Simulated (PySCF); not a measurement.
**How methods differ on the ionisation energy of Bk⁸⁰⁺**

Bk⁸⁰⁺ [Ne] 3s2 3p5 (2P) → Bk⁸¹⁺ [Ne] 3s2 3p4 (3P), as a difference of total energies. All numbers are calculated (PySCF 2.14, scalar relativity by spin-free X2C-1e, in an uncontracted even-tempered set (16 s from 29 bohr⁻², ratio 2.5; 13 p from 37 bohr⁻², ratio 2.5; 4 d from 150 bohr⁻², ratio 2.7; 4 f from 220 bohr⁻², ratio 2.7)). Correlated levels: outer shells: 1s2 frozen; virtual orbitals above 40 to 60 times the deepest correlated orbital energy dropped. The calculations carry no spin-orbit coupling.

```csv
method,ionisation energy (eV)
UHF,11582.8
MP2 (outer shells),11584.2
SCS-MP2 (outer shells),11584.1
CCSD (outer shells),11584.2
CCSD(T) (outer shells),11584.2
```

Spin-orbit coupling is strong in these open shells (close to jj coupling). The scalar numbers leave it out and a first-order estimate fails, so it can dominate the gap to the real levels.

Breit and QED terms and the two-electron picture change are absent.

For comparison: 11190 ± 150 eV (theoretical estimate listed by NIST; NIST Atomic Spectra Database, ionization energies).
